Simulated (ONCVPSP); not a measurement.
# Pu, ONCV: configuration errors across variants

* Element: Pu
* Generator: ONCVPSP 4.0.1
* Type: optimised norm-conserving Vanderbilt (ONCV)
* Functional: Wu-Cohen
* Relativity: fully relativistic
* Frozen core: [Xe] 4f14 5d10
* Valence charge: 16
* Reference configuration: 5f6 6s2 6p6 7s1.5 7p0.5
* Partial waves: 6s+7s: rc 2.75 bohr, ncon 3, nbas 7, qcut 3.5 1/bohr, 2 projectors; 6p+7p: rc 3.35 bohr, ncon 4, nbas 7, qcut 3.6 1/bohr, 2 projectors; d scattering state at 0.27 Ha: rc 3.25 bohr, ncon 4, nbas 8, qcut 3.5 1/bohr, 2 projectors, debl 4 Ha; 5f: rc 1.75 bohr, ncon 4, nbas 8, qcut 9.9 1/bohr, 3 projectors, debl 3.6 Ha
* Local potential: polynomial inside 1.60 bohr (lpopt 5, dvloc0 0 Ha)
* Core correction: none

Open shells are filled in proportion to 2j + 1.

In the d channel the program set the typed energies aside and used 0.050, 4.050 Ha (j = l + 1/2; the other j can differ).

All-electron excitation energies from the reference (eV): (1) 5f6 6s2 6p6 7s2 7p0 -1.491; (2) 5f6 6s2 6p6 7s1 7p0 4.874; (3) 5f6 6s2 6p6 7s0 7p0 16.487; (4) 5f6 6s2 6p6 7s1.5 7p0 1.068.

1 further variants failed, have other tests or another functional or relativity, and are left out.

Errors AE − PS in meV (a dash: test not solved or not reliable):

```
     change   (1)   (2)   (3)   (4)  bound ghosts  GHOST(+) flags above zero
       base  -1.6  +1.8  +3.6  +0.9          none        s, p3/2, p1/2, d3/2
  p: rc 2.9  -1.7  +1.7  +3.9  +0.9          none                    s, d3/2
 d: rc 2.94  -1.6  +1.8  +3.6  +0.9          none              s, p3/2, p1/2
d: qcut 2.6  -1.6  +1.8  +3.6  +0.9          none  s, p3/2, d5/2, p1/2, d3/2
 f: nproj 1  -1.6  +1.8  +3.6  +0.9          none        s, p3/2, p1/2, d3/2
```

Task: Give the same row for: p: qcut 4.1.

Result: -1.7, +1.7, +3.7, +0.9; bound ghosts: none; GHOST(+) flags above zero: s, p3/2, p1/2, d3/2.

Run times: 6 timed runs behind this took 9.7 to 12 s of wall time each (median 12 s), on one thread (processor not recorded).
